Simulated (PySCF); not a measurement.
PySCF job for C2H5Si, SMILES [CH2][Si]C (connectivity only; charge and spin as stated), neutral, multiplicity 2, M06-2X/def2-TZVPD. Geometry optimised at ωB97X-D3(BJ)/def2-TZVP. The isomer is the one that the SMILES or the coordinates give; other isomers of the formula were not compared.

```python
import numpy as np
from pyscf import gto, scf, dft, lo
from pyscf.data import radii
from pyscf.prop.polarizability import uks as pol

mol = gto.M(
    atom='''
    C    -0.39189043    1.56729429   -0.00000000
    Si    0.50180838    0.12175081    0.00000000
    C    -0.30470098   -1.57856600    0.00000000
    H     0.06058784    2.55108916   -0.00000000
    H    -1.47925812    1.54321974    0.00000001
    H    -1.38877700   -1.43281399    0.00000000
    H    -0.01916079   -2.14918798   -0.88553396
    H    -0.01916079   -2.14918799    0.88553395
    ''',
    basis='def2-TZVPD',
    charge=0,
    spin=1,
    max_memory=1600,
    verbose=4,
)
mf = dft.UKS(mol, xc='m06-2x').density_fit(auxbasis='def2-universal-jkfit')
mf.grids.level = 4
mf.conv_tol = 1e-10
mf.max_cycle = 100
mf.kernel()
fine, coarse = mf.grids, dft.Grids(mol).set(level=1).build(with_non0tab=True)
for _ in range(3):  # follow internal instabilities
    mf.grids = coarse
    mo, _, stable, _ = mf.stability(return_status=True, nroots=4)
    mf.grids = fine
    if stable:
        break
    mf.kernel(mf.make_rdm1(mo, mf.mo_occ))
mf.analyze()

# [left out here: the lines that compute and print the populations, bond orders and multipoles]
```

It prints:

```
PySCF version 2.14.0

[INPUT] verbose = 4
[INPUT] num. atoms = 8
[INPUT] num. electrons = 31
[INPUT] charge = 0
[INPUT] spin (= nelec alpha-beta = 2S) = 1
[INPUT] symmetry False subgroup None
[INPUT] Mole.unit = angstrom
[INPUT] Symbol           X                Y                Z      unit          X                Y                Z       unit  Magmom
[INPUT]  1 C     -0.391890430000   1.567294290000   0.000000000000 AA   -0.740565583538   2.961756964695   0.000000000000 Bohr   0.0
[INPUT]  2 Si     0.501808380000   0.121750810000   0.000000000000 AA    0.948280405212   0.230075686344   0.000000000000 Bohr   0.0
[INPUT]  3 C     -0.304700980000  -1.578566000000   0.000000000000 AA   -0.575801402087  -2.983057409550   0.000000000000 Bohr   0.0
[INPUT]  4 H      0.060587840000   2.551089160000   0.000000000000 AA    0.114494424079   4.820859831747   0.000000000000 Bohr   0.0
[INPUT]  5 H     -1.479258120000   1.543219740000   0.000000010000 AA   -2.795392714339   2.916262658623   0.000000018897 Bohr   0.0
[INPUT]  6 H     -1.388777000000  -1.432813990000   0.000000000000 AA   -2.624408178095  -2.707626028545   0.000000000000 Bohr   0.0
[INPUT]  7 H     -0.019160790000  -2.149187980000  -0.885533960000 AA   -0.036208645430  -4.061376672407  -1.673416658402 Bohr   0.0
[INPUT]  8 H     -0.019160790000  -2.149187990000   0.885533950000 AA   -0.036208645430  -4.061376691304   1.673416639504 Bohr   0.0

nuclear repulsion = 91.7519038022178
number of shells = 66
number of NR pGTOs = 228
number of NR cGTOs = 162
basis = def2-TZVPD
ecp = {}


[settings echo left out]
init E= -368.719249272397
  alpha nocc = 16  HOMO = -0.182635772001174  LUMO = -0.0472320092795471
  beta  nocc = 15  HOMO = -0.259615836502729  LUMO = -0.182635772001184

WARN: HOMO -0.182635772001174 >= LUMO -0.182635772001184

cycle= 1 E= -368.535152565963  delta_E= 0.184  |g|= 0.307  |ddm|=  1.5
  alpha nocc = 16  HOMO = -0.214467847832267  LUMO = 0.0104200242670776
  beta  nocc = 15  HOMO = -0.203990735756467  LUMO = -0.105558072114523
  HOMO = -0.203990735756  LUMO = -0.105558072115  gap/eV = 2.67849
cycle= 2 E= -368.500435586512  delta_E= 0.0347  |g|= 0.393  |ddm|= 0.705
  alpha nocc = 16  HOMO = -0.264857189261927  LUMO = 0.00229223972684987
  beta  nocc = 15  HOMO = -0.266500193647044  LUMO = -0.0906384937875551
  HOMO = -0.264857189262  LUMO = -0.0906384937876  gap/eV = 4.74073
cycle= 3 E= -368.591384416661  delta_E= -0.0909  |g|= 0.0494  |ddm|= 0.404
  alpha nocc = 16  HOMO = -0.271383971711965  LUMO = 0.00268435452577547
  beta  nocc = 15  HOMO = -0.264075177520038  LUMO = -0.0988665419177224
  HOMO = -0.26407517752  LUMO = -0.0988665419177  gap/eV = 4.49556
cycle= 4 E= -368.593009440696  delta_E= -0.00163  |g|= 0.024  |ddm|= 0.0972
  alpha nocc = 16  HOMO = -0.27171921105279  LUMO = 0.00426195055579301
  beta  nocc = 15  HOMO = -0.264928469225843  LUMO = -0.100883624882279
  HOMO = -0.264928469226  LUMO = -0.100883624882  gap/eV = 4.46389
cycle= 5 E= -368.59344861377  delta_E= -0.000439  |g|= 0.00542  |ddm|= 0.0546
  alpha nocc = 16  HOMO = -0.270677053245605  LUMO = 0.00479841544496342
  beta  nocc = 15  HOMO = -0.264790307410028  LUMO = -0.101153059360094
  HOMO = -0.26479030741  LUMO = -0.10115305936  gap/eV = 4.45280
cycle= 6 E= -368.593529055392  delta_E= -8.04e-05  |g|= 0.00297  |ddm|= 0.0247
  alpha nocc = 16  HOMO = -0.270761348795102  LUMO = 0.00425001755530154
  beta  nocc = 15  HOMO = -0.265555708957244  LUMO = -0.102728756369768
  HOMO = -0.265555708957  LUMO = -0.10272875637  gap/eV = 4.43075
cycle= 7 E= -368.593562504176  delta_E= -3.34e-05  |g|= 0.00168  |ddm|= 0.0139
  alpha nocc = 16  HOMO = -0.270257835757641  LUMO = 0.00430675312246301
  beta  nocc = 15  HOMO = -0.265758485231618  LUMO = -0.102722495850482
  HOMO = -0.265758485232  LUMO = -0.10272249585  gap/eV = 4.43644
cycle= 8 E= -368.593580009811  delta_E= -1.75e-05  |g|= 0.000953  |ddm|= 0.0103
  alpha nocc = 16  HOMO = -0.270092952488839  LUMO = 0.00412703502454164
  beta  nocc = 15  HOMO = -0.26619435899805  LUMO = -0.102821947877132
  HOMO = -0.266194358998  LUMO = -0.102821947877  gap/eV = 4.44559
cycle= 9 E= -368.593587052178  delta_E= -7.04e-06  |g|= 0.00037  |ddm|= 0.00863
  alpha nocc = 16  HOMO = -0.269922444121372  LUMO = 0.00402500968118602
  beta  nocc = 15  HOMO = -0.266344791568308  LUMO = -0.102916126653479
  HOMO = -0.266344791568  LUMO = -0.102916126653  gap/eV = 4.44712
cycle= 10 E= -368.593588160924  delta_E= -1.11e-06  |g|= 9.13e-05  |ddm|= 0.00434
  alpha nocc = 16  HOMO = -0.269910921235322  LUMO = 0.00400645613089784
  beta  nocc = 15  HOMO = -0.266374514193274  LUMO = -0.102871481275834
  HOMO = -0.266374514193  LUMO = -0.102871481276  gap/eV = 4.44914
cycle= 11 E= -368.593588186901  delta_E= -2.6e-08  |g|= 3.47e-05  |ddm|= 0.00064
  alpha nocc = 16  HOMO = -0.26989972679356  LUMO = 0.00400476126265125
  beta  nocc = 15  HOMO = -0.266372545979959  LUMO = -0.102885067329606
  HOMO = -0.26637254598  LUMO = -0.10288506733  gap/eV = 4.44872
[...]
pop of  0 C 4dx2-y2    0.00055 | 0.00047
pop of  0 C 5dxy      0.00016 | 0.00006
pop of  0 C 5dyz      0.00018 | 0.00019
pop of  0 C 5dz^2     0.00008 | 0.00008
pop of  0 C 5dxz      0.00006 | 0.00010
pop of  0 C 5dx2-y2    0.00015 | 0.00004
pop of  0 C 4f-3      0.00012 | 0.00007
pop of  0 C 4f-2      0.00002 | 0.00003
pop of  0 C 4f-1      0.00030 | 0.00025
pop of  0 C 4f+0      0.00021 | 0.00027
pop of  0 C 4f+1      0.00025 | 0.00023
pop of  0 C 4f+2      0.00001 | 0.00001
pop of  0 C 4f+3      0.00067 | 0.00056
pop of  1 Si 1s        0.99999 | 0.99999
pop of  1 Si 2s        0.99985 | 0.99981
pop of  1 Si 3s        0.72110 | 0.48195
pop of  1 Si 4s        0.00519 | 0.00119
pop of  1 Si 5s        0.00029 | 0.00032
pop of  1 Si 6s        0.00014 | 0.00012
pop of  1 Si 2px       0.99997 | 0.99994
pop of  1 Si 2py       0.99997 | 0.99996
pop of  1 Si 2pz       0.99996 | 0.99995
pop of  1 Si 3px       0.65269 | 0.06739
pop of  1 Si 3py       0.34951 | 0.34960
pop of  1 Si 3pz       0.45293 | 0.34746
pop of  1 Si 4px       0.00126 | 0.00107
pop of  1 Si 4py       0.00363 | 0.00287
pop of  1 Si 4pz       0.00061 | 0.00080
pop of  1 Si 5px       0.00025 | 0.00013
pop of  1 Si 5py       0.00091 | 0.00096
pop of  1 Si 5pz       0.00011 | 0.00022
pop of  1 Si 6px       0.00003 | 0.00001
pop of  1 Si 6py       0.00005 | 0.00008
pop of  1 Si 6pz       0.00001 | 0.00002
pop of  1 Si 3dxy      0.00226 | 0.00242
pop of  1 Si 3dyz      0.00417 | 0.00501
pop of  1 Si 3dz^2     0.00134 | 0.00052
pop of  1 Si 3dxz      0.00127 | 0.00301
pop of  1 Si 3dx2-y2    0.00531 | 0.00116
pop of  1 Si 4dxy      0.00051 | 0.00055
pop of  1 Si 4dyz      0.00029 | 0.00023
pop of  1 Si 4dz^2     0.00006 | 0.00004
pop of  1 Si 4dxz      0.00007 | 0.00006
pop of  1 Si 4dx2-y2    0.00065 | 0.00089
pop of  1 Si 5dxy      0.00040 | 0.00043
pop of  1 Si 5dyz      0.00030 | 0.00038
pop of  1 Si 5dz^2     0.00011 | 0.00010
pop of  1 Si 5dxz      0.00003 | 0.00003
pop of  1 Si 5dx2-y2    0.00042 | 0.00009
pop of  1 Si 4f-3      0.00010 | 0.00010
pop of  1 Si 4f-2      0.00003 | 0.00003
pop of  1 Si 4f-1      0.00002 | 0.00001
pop of  1 Si 4f+0      0.00006 | 0.00003
pop of  1 Si 4f+1      0.00008 | 0.00003
pop of  1 Si 4f+2      0.00003 | 0.00004
pop of  1 Si 4f+3      0.00012 | 0.00009
pop of  2 C 1s        0.99997 | 0.99997
pop of  2 C 2s        0.54288 | 0.52987
pop of  2 C 3s        0.00087 | 0.00071
pop of  2 C 4s        0.00221 | 0.00104
pop of  2 C 5s        0.00049 | 0.00004
pop of  2 C 6s        0.00013 | 0.00008
pop of  2 C 2px       0.58568 | 0.56224
pop of  2 C 2py       0.61491 | 0.57812
pop of  2 C 2pz       0.57425 | 0.57027
pop of  2 C 3px       0.00074 | 0.00032
pop of  2 C 3py       0.00051 | 0.00058
pop of  2 C 3pz       0.00045 | 0.00037
pop of  2 C 4px       0.00013 | 0.00010
pop of  2 C 4py       0.00037 | 0.00012
pop of  2 C 4pz       0.00006 | 0.00003
pop of  2 C 3dxy      0.00035 | 0.00045
pop of  2 C 3dyz      0.00016 | 0.00018
pop of  2 C 3dz^2     0.00058 | 0.00053
pop of  2 C 3dxz      0.00037 | 0.00042
pop of  2 C 3dx2-y2    0.00035 | 0.00027
pop of  2 C 4dxy      0.00008 | 0.00008
pop of  2 C 4dyz      0.00027 | 0.00027
pop of  2 C 4dz^2     0.00009 | 0.00009
pop of  2 C 4dxz      0.00008 | 0.00014
pop of  2 C 4dx2-y2    0.00032 | 0.00028
pop of  2 C 5dxy      0.00013 | 0.00007
pop of  2 C 5dyz      0.00014 | 0.00020
pop of  2 C 5dz^2     0.00004 | 0.00003
pop of  2 C 5dxz      0.00009 | 0.00013
pop of  2 C 5dx2-y2    0.00004 | 0.00003
pop of  2 C 4f-3      0.00002 | 0.00001
pop of  2 C 4f-2      0.00003 | 0.00003
pop of  2 C 4f-1      0.00048 | 0.00044
pop of  2 C 4f+0      0.00001 | 0.00001
pop of  2 C 4f+1      0.00016 | 0.00016
pop of  2 C 4f+2      0.00002 | 0.00002
pop of  2 C 4f+3      0.00044 | 0.00031
pop of  3 H 1s        0.42565 | 0.42496
pop of  3 H 2s        0.00199 | 0.00187
pop of  3 H 3s        0.00124 | 0.00124
pop of  3 H 2px       0.00014 | 0.00009
pop of  3 H 2py       0.00035 | 0.00036
pop of  3 H 2pz       0.00065 | 0.00096
pop of  3 H 3px       0.00033 | 0.00024
pop of  3 H 3py       0.00005 | 0.00003
pop of  3 H 3pz       0.00052 | 0.00085
pop of  4 H 1s        0.44334 | 0.41255
pop of  4 H 2s        0.00250 | 0.00158
pop of  4 H 3s        0.00123 | 0.00117
pop of  4 H 2px       0.00041 | 0.00038
pop of  4 H 2py       0.00008 | 0.00008
pop of  4 H 2pz       0.00069 | 0.00106
pop of  4 H 3px       0.00006 | 0.00005
pop of  4 H 3py       0.00043 | 0.00024
pop of  4 H 3pz       0.00049 | 0.00088
pop of  5 H 1s        0.43601 | 0.41567
pop of  5 H 2s        0.00231 | 0.00144
pop of  5 H 3s        0.00127 | 0.00117
pop of  5 H 2px       0.00049 | 0.00045
pop of  5 H 2py       0.00005 | 0.00007
pop of  5 H 2pz       0.00003 | 0.00003
pop of  5 H 3px       0.00007 | 0.00001
pop of  5 H 3py       0.00033 | 0.00021
pop of  5 H 3pz       0.00018 | 0.00015
pop of  6 H 1s        0.42584 | 0.42837
pop of  6 H 2s        0.00173 | 0.00153
pop of  6 H 3s        0.00120 | 0.00117
pop of  6 H 2px       0.00007 | 0.00003
pop of  6 H 2py       0.00020 | 0.00022
pop of  6 H 2pz       0.00027 | 0.00027
pop of  6 H 3px       0.00025 | 0.00016
pop of  6 H 3py       0.00011 | 0.00009
pop of  6 H 3pz       0.00014 | 0.00010
pop of  7 H 1s        0.42584 | 0.42837
pop of  7 H 2s        0.00173 | 0.00153
pop of  7 H 3s        0.00120 | 0.00117
pop of  7 H 2px       0.00007 | 0.00003
pop of  7 H 2py       0.00020 | 0.00022
pop of  7 H 2pz       0.00027 | 0.00027
pop of  7 H 3px       0.00025 | 0.00016
pop of  7 H 3py       0.00011 | 0.00009
pop of  7 H 3pz       0.00014 | 0.00010
In total            16.00000 | 15.00000
 [note: PySCF takes these on meta-Lowdin orbitals]
 ** Mulliken atomic charges   ( Nelec_alpha | Nelec_beta ) **
charge of  0C =     -0.63671  (     3.28547      3.35125 )
charge of  1Si =      0.52484  (     7.20607      6.26909 )
charge of  2C =     -0.57592  (     3.32792      3.24801 )
charge of  3H =      0.13848  (     0.43092      0.43060 )
charge of  4H =      0.13276  (     0.44924      0.41800 )
charge of  5H =      0.14006  (     0.44075      0.41919 )
charge of  6H =      0.13825  (     0.42982      0.43193 )
charge of  7H =      0.13825  (     0.42982      0.43193 )
Dipole moment(X, Y, Z, Debye):  0.15753, -1.76011,  0.00000
Mulliken charges [-0.4786  0.1645 -0.8842  0.2092  0.1643  0.2721  0.2764  0.2764] spin [-0.0812  0.9538  0.1186 -0.0092  0.0497  0.0117 -0.0217 -0.0217]
lowdin charges [-0.3519  0.7234 -0.324  -0.0552 -0.0387  0.0249  0.0108  0.0108] spin [ 0.0783  0.7426  0.1562 -0.0031  0.0093  0.0134  0.0017  0.0017]
meta_lowdin charges [-0.6367  0.5248 -0.5759  0.1385  0.1328  0.1401  0.1382  0.1382] spin [-6.58e-02  9.37e-01  7.99e-02  3.00e-04  3.12e-02  2.16e-02 -2.10e-03
 -2.10e-03]
bond order C1-Si2: Mayer 1.736, Wiberg (Lowdin) 1.973
bond order C1-C3: Mayer 0.071, Wiberg (Lowdin) 0.322
bond order Si2-C3: Mayer 0.928, Wiberg (Lowdin) 1.261
bond order C1-H4: Mayer 0.961, Wiberg (Lowdin) 1.058
bond order Si2-H4: Mayer -0.003, Wiberg (Lowdin) 0.268
bond order C1-H5: Mayer 0.957, Wiberg (Lowdin) 1.032
bond order Si2-H5: Mayer 0.062, Wiberg (Lowdin) 0.268
bond order H4-H5: Mayer 0.007, Wiberg (Lowdin) 0.150
bond order Si2-H6: Mayer 0.052, Wiberg (Lowdin) 0.170
bond order C3-H6: Mayer 0.889, Wiberg (Lowdin) 0.946
bond order Si2-H7: Mayer -0.013, Wiberg (Lowdin) 0.172
bond order C3-H7: Mayer 0.954, Wiberg (Lowdin) 0.966
bond order H6-H7: Mayer 0.016, Wiberg (Lowdin) 0.127
bond order Si2-H8: Mayer -0.013, Wiberg (Lowdin) 0.172
bond order C3-H8: Mayer 0.954, Wiberg (Lowdin) 0.966
bond order H6-H8: Mayer 0.016, Wiberg (Lowdin) 0.127
bond order H7-H8: Mayer 0.007, Wiberg (Lowdin) 0.130
dipole / D [ 0.1575 -1.7601  0.    ] traceless quadrupole (Buckingham) / D A [[ 1.4411  0.3679 -0.    ]
 [ 0.3679  0.7784  0.    ]
 [-0.      0.     -2.2195]]
ESP charges [-0.9534  0.422  -0.7208  0.2835  0.3047  0.2357  0.2142  0.2142]
Isotropic polarizability 60.2512064998
Polarizability anisotropy 21.5455602851
 [note: both in bohr^3; this anisotropy is taken from the diagonal elements alone (xx 54.81, yy 74.48, zz 51.46) and leaves out xy = -4.41, so it depends on the axes and lies below the rotation-invariant anisotropy]
```

The run converged.
